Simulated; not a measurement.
Charge is removed step by step from the 1s level of Bk3+, starting from [Rn] 5f8. Calculated with a radial shooting solver on a logarithmic mesh with Libxc functionals: scalar-relativistic Kohn-Sham, PBE, spin-unpolarised, spherical densities, finite nucleus; Fermi nuclear charge, rms radius 5.82 fm (estimated from 0.836 A^(1/3) + 0.57 fm).

removed (e),E - E(0) (eV),eigenvalue (eV),E minus straight line (eV)
0,0.000,-132088,0.000
0.125,16500.3,-132300,-92.462
0.25,33027,-132512,-158.364
0.375,49580,-132724,-197.766
0.5,66160,-132935,-210.733
0.625,82766,-133145,-197.344
0.75,99399,-133354,-157.687
0.875,116057,-133563,-91.866
1,132742,-133770,0.000

Removing the whole electron costs 132742 eV by Delta-SCF, against 132088 eV from minus the eigenvalue at the starting occupation. Slater's transition state (half an electron removed) gives 132935 eV. Integrating minus the eigenvalue over the occupation (Janak's theorem) gives 132933 eV. In this scalar-relativistic scheme the density is built from large components alone, so the theorem holds only approximately. The mean slope of the eigenvalue, de/dn, is 1680 eV per electron.

Time and hardware: 9 timed runs behind this needed 0.16 to 0.17 s of wall time each (median 0.17 s), on one thread of Arm Neoverse V2. The hosts were shared with other jobs, which can slow a run.
